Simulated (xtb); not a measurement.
C2H3O2 (SMILES [CH2]C(=O)O), doublet, from a rough starting geometry.

Here is a job for xtb.
```
$ xtb mol.xyz --gfn 2 --uhf 1 --opt vtight --json

# file mol.xyz
7

C     -0.04227059     0.49363288     0.05653608
O      0.18578834     1.71589990     0.03258641
O     -1.24403178    -0.04763731     0.04417046
H     -1.86782221     0.68427516     0.00286134
C      1.06099670    -0.58038195     0.00220026
H      0.92441407    -1.17408827     0.86908878
H      0.95055129    -1.14502254    -0.85263414
```

Q: Predict the total energy at the end of the optimisation from GFN2-xTB run with xtb.

A: -13.8679 Eh

Q: Predict the dipole moment from GFN2-xTB.

A: 2.04 D
